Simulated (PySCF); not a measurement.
## Effect of structural changes

Computed with PySCF 2.14.0, TDDFT CAM-B3LYP/def2-SVPD circular dichroism and optical rotation, one conformer, gas phase. Geometry: GFN2-xTB.

Each molecule in one low-energy conformer. The parent is CC(=O)[C@@H]1C[NH2+][C@@H]1C.

The molecule is flexible and this is one conformer; a measurement averages over conformers.

Q: How does the specific rotation at 589.3 nm (origin-invariant length gauge) change along this series?
- CC(=O)[C@@H]1C[NH2+][C@@H]1C (base)
- CC(=O)[C@H]1C[NH2+][C@@H]1C (diastereomer)

A: 
| molecule | [α]589 (deg dm⁻¹ (g/mL)⁻¹) | S1 (eV) | R(S1), velocity form (10⁻⁴⁰ esu² cm²) |
| --- | --- | --- | --- |
| CC(=O)[C@@H]1C[NH2+][C@@H]1C | -57.1 | 4.54 | +0.6 |
| CC(=O)[C@H]1C[NH2+][C@@H]1C | +34.0 | 4.59 | +0.6 |

The specific rotation at 589.3 nm (origin-invariant length gauge) is lowest for CC(=O)[C@@H]1C[NH2+][C@@H]1C and highest for CC(=O)[C@H]1C[NH2+][C@@H]1C.

Of two timed runs behind this (inputs of 20 atoms), the shorter took 2.6 min of wall time and the longer 2.7 min, on one thread of Arm Neoverse V2. The hosts were shared with other jobs, which can slow a run.
